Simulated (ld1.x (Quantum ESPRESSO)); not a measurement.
# Configuration tests for lanthanum (La) (PAW)

```
Element                 : lanthanum
Generator               : ld1.x (Quantum ESPRESSO) 7.5
Type                    : PAW
Functional              : LDA (PZ)
Relativity              : scalar-relativistic
Frozen core             : [Kr] 4d10
Valence charge          : 11
Reference configuration : 4f0 5s2 5p6 5d1 6s1.75 6p0.25
Partial waves           : 5s (bound): rcut 2.30, rcutus 2.95 bohr; 6s (bound): rcut 2.30, rcutus 2.95 bohr; 5p (bound): rcut 3.25, rcutus 3.75 bohr; 6p (bound): rcut 3.25, rcutus 3.75 bohr; 5d (bound): rcut 1.95, rcutus 2.65 bohr; 5d channel at 0.4 Ry: rcut 1.95, rcutus 2.65 bohr; 4f (bound, empty): rcut 1.55, rcutus 1.75 bohr; 4f channel at 0.15 Ry: rcut 1.55, rcutus 1.75 bohr
Local potential         : all-electron potential smoothed inside 1.45 bohr (lloc = -1)
Core correction         : Bessel-smoothed model core inside 1.10 bohr
Augmentation charge     : PSQ, inside the norm-conserving radii
```

Energies are relative to the spin-unpolarised reference configuration 4f0 5s2 5p6 5d1 6s1.75 6p0.25; without spin polarisation the order of configurations can differ from experiment. Spin-polarised rows fill each open shell by Hund’s rule, majority spin first. Not all tests gave a result: 1 of 9 tests not solved or not reliable. Left out of the table: 4f0 5s2 5p6 5d1 6s1.75 6p0.25 (spin-polarised) (pseudo-atom not self-consistent, printed error -12.6 eV).

Its overlap operator is not positive definite in a basis up to 400 Ry (lowest eigenvalue s -0.05), so the file is unfit for use: the generalised eigenproblem breaks down once the basis is large enough, and its test numbers describe a broken file.

```csv
valence configuration,charge,ΔE all-electron (eV),error AE − PS (meV)
4f0 5s2 5p6 5d1 6s2 6p0,0,-0.604,-0.1
4f0 5s2 5p6 5d1 6s1 6p0,+1,5.559,-1.7
4f0 5s2 5p6 5d1 6s0 6p0,+2,16.711,-3.4
4f0 5s2 5p6 5d2 6s0 6p0,+1,5.706,-4.4
4f0 5s2 5p6 5d1 6s0 6p2,0,4.444,+0.3
4f0 5s2 5p6 5d0 6s2 6p1,0,1.776,-5.9
4f0 5s1 5p6 5d1 6s2 6p0,+1,43.597,-147
4f0 5s2 5p6 5d1 6s2 6p0 (spin-polarised),0,-0.701,-0.4
```

Levels in the configuration 4f0 5s2 5p6 5d1 6s1 6p0:

| level | all-electron (eV) | pseudo (eV) |
| --- | --- | --- |
| 5s | -44.958 | -44.971 |
| 5p | -28.339 | -28.349 |
| 5d | -8.691 | -8.697 |
| 6s | -8.603 | -8.605 |

The ghost test of this file was not conclusive.

The calculation behind this took 5.6 s on one thread (processor not recorded).
